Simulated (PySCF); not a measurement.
Cost against size for one kind of job: PBE0-D3(BJ)/def2-SVP geometry optimisation, gas phase (PySCF); work: geometry optimisation from a GFN2-xTB start shaken at random. Hardware: one thread, Arm Neoverse N1 (aarch64), no GPU, shared host. The host was shared with other jobs, so the times are rough. Peak memory is the resident size of the whole Python process, interpreter and libraries included.

| species (SMILES) | atoms | electrons | basis functions | SCF cycles | gradient evaluations | wall time | peak memory |
| --- | --- | --- | --- | --- | --- | --- | --- |
| [OH][Ga-]([OH])([OH])[OH] | 9 | 68 | 108 | 85 | 13 | 88 s | 0.42 GiB |
| C#C[C@@H]1CC[Si@@H]1N | 16 | 60 | 147 | 146 | 20 | 5.5 min | 0.60 GiB |
| N#C[C@@H]1CCC[SiH2]1 | 16 | 60 | 147 | 42 | 6 | 97 s | 0.59 GiB |
| C#C[C@H]1CN[SiH2]C1 | 16 | 60 | 147 | 60 | 9 | ? | ? |
| CCc1ccc(N)cc1 | 20 | 66 | 181 | 47 | 7 | 2.8 min | 0.73 GiB |

Q: Estimate the withheld figures.

A: `C#C[C@H]1CN[SiH2]C1`: 2.4 min, 0.59 GiB.

Q: Which species took longest, and how many times the shortest run?

A: `C#C[C@@H]1CC[Si@@H]1N`, at 5.5 min: about 3.8 times the shortest (88 s).
